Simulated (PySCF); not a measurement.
From one molecule to another.

First species: C₉H₁₃F.
Geometry (GFN2-xTB, Å), atoms numbered from 1 in this order:
```xyz
23
C9H13F angstrom
C      3.203   -0.265   -0.785
C      1.997   -0.673   -0.435
F      1.726   -2.001   -0.482
C      0.853    0.175    0.018
C      0.253   -0.296    1.366
C     -1.237   -0.451    1.048
C     -1.825    0.941    0.783
C     -1.264    1.303   -0.608
C     -0.364    0.107   -0.933
C     -1.183   -1.046   -0.357
H      3.462    0.776   -0.761
H      3.959   -0.961   -1.103
H      1.225    1.200    0.083
H      0.678   -1.256    1.662
H      0.438    0.419    2.167
H     -1.782   -1.023    1.797
H     -1.523    1.656    1.548
H     -2.915    0.903    0.773
H     -2.064    1.382   -1.345
H     -0.716    2.244   -0.608
H     -0.087    0.033   -1.984
H     -0.676   -2.007   -0.399
H     -2.164   -1.134   -0.822
```

Second species: C3H9NS.
Numbering: `[NH2:1][CH2:2][CH2:3][CH2:4][SH:5]` (hydrogens: H6, H7 on N1; H8, H9 on C2; H10, H11 on C3; H12, H13 on C4; H14 on S5)

Cartesian coordinates in Å at the GFN2-xTB level; atoms count from 1:
```xyz
14
C3H9NS angstrom
N     -1.4949    0.7890   -0.7693
C     -1.2495   -0.1746    0.2919
C      0.2265   -0.1524    0.6907
C      1.1099   -0.5405   -0.4825
S      2.8812   -0.5467   -0.0415
H     -2.4495    0.7177   -1.1019
H     -1.3575    1.7337   -0.4244
H     -1.8615    0.0048    1.1925
H     -1.5052   -1.1646   -0.0952
H      0.3894   -0.8432    1.5198
H      0.4911    0.8527    1.0304
H      0.9004   -1.5595   -0.8056
H      0.9605    0.1364   -1.3220
H      2.9583    0.7466    0.2651
```

Levels: PBE0/pcSseg-1 for HOMO energy, LUMO energy and HOMO–LUMO gap. Geometries: GFN2-xTB. Each species is one conformer at its optimised geometry, gas phase, non-relativistic unless stated; the electronic structure was computed with PySCF and density fitting.

The conformers computed, where there is a choice (atom-mapped SMILES and torsion angles):
- `[NH2:1][CH2:2][CH2:3][CH2:4][SH:5]`: N1–C2–C3–C4 -62°, C2–C3–C4–S5 -179°, H–N1–C2–C3 174°, H–N1–C2–C3 -66°, H–S5–C4–C3 -62°

The conformers of `C=C(F)[C@@H]1C[C@H]2CC[C@@H]1C2` aren't listed.

Values for the first species:

```
HOMO energy   : -7.20 eV
LUMO energy   : 0.60 eV
HOMO–LUMO gap : 7.80 eV
```

Q: Estimate the same properties for the second species, and the change in each.

A: 
| property | first | second | second less first |
| --- | --- | --- | --- |
| HOMO energy | -7.20 eV | -6.45 eV | +0.75 eV |
| LUMO energy | 0.60 eV | 0.80 eV | +0.20 eV |
| HOMO–LUMO gap | 7.80 eV | 7.25 eV | -0.55 eV |

Of two timed runs behind this (PBE0/pcSseg-1 NMR shielding; inputs of 14 to 23 atoms), the shorter needed 22 s of wall time and the longer 65 s, on one thread of Arm Neoverse V1 (where recorded). Some hosts were shared, so the times are rough.
